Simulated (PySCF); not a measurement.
C4H10Ge.
Structure used (PBE0-D3(BJ)/def2-SVP), in Å, numbered top down from 1:
```xyz
15
C4H10Ge angstrom
C     -1.197    0.600    0.927
C     -0.587   -0.196    0.038
C     -1.156   -1.528   -0.353
C      0.710    0.186   -0.610
Ge     2.275   -0.662    0.237
H     -2.131    0.301    1.410
H     -0.782    1.575    1.200
H     -0.435   -2.342   -0.169
H     -2.079   -1.756    0.198
H     -1.383   -1.551   -1.433
H      0.722   -0.101   -1.675
H      0.878    1.272   -0.560
H      2.395   -0.178    1.694
H      3.555   -0.280   -0.534
H      2.139   -2.198    0.231
```

All values: PBE0/pcSseg-1 (PySCF, non-relativistic), on one gas-phase PBE0-D3(BJ)/def2-SVP geometry that isn't relaxed in the solvent. The solvent is an IEF-PCM continuum (Bondi radii, 1.10 Å for H, scaled by 1.2). The model holds no explicit solvent molecules, cavitation or dispersion. Spin–orbit coupling is left out although an atom past zinc is present.

| run | E − E(gas) (kJ/mol) | HOMO (eV) | HOMO–LUMO gap (eV) | dipole (D) |
| --- | --- | --- | --- | --- |
| gas | 0.00 | -6.86 | 7.12 | 0.58 |
| P | -7.46 | -6.83 | 7.13 | 0.88 |
| Q | -6.17 | -6.83 | 7.13 | 0.82 |

The runs were made in dichloromethane and water. Which run belongs to which solvent?

P = water, Q = dichloromethane. The dielectric constants are 8.93 (dichloromethane), 78.36 (water), and the energy falls further as ε rises. In this model the ground state sees the solvent through ε alone.

How constant is the ratio of the lowering to (ε − 1)/(2ε + 1)?

```
        solvent  (ε − 1)/(2ε + 1)  E − E(gas) (kJ/mol)  ratio (kJ/mol)  polarisation term (kJ/mol)
dichloromethane             0.420                -6.17           -14.7                       -6.72
          water             0.490                -7.46           -15.2                       -8.28
```

The ratio changes by +3.6 % in size from dichloromethane to water. The polarisation term is half the interaction of the solute with the induced surface charges.

Cost: 3 timed runs behind this (PBE0/pcSseg-1 NMR shielding; inputs of 15 atoms) took 16 to 18 s of wall time each, on one thread of Arm Neoverse V1. The hosts were shared with other jobs.
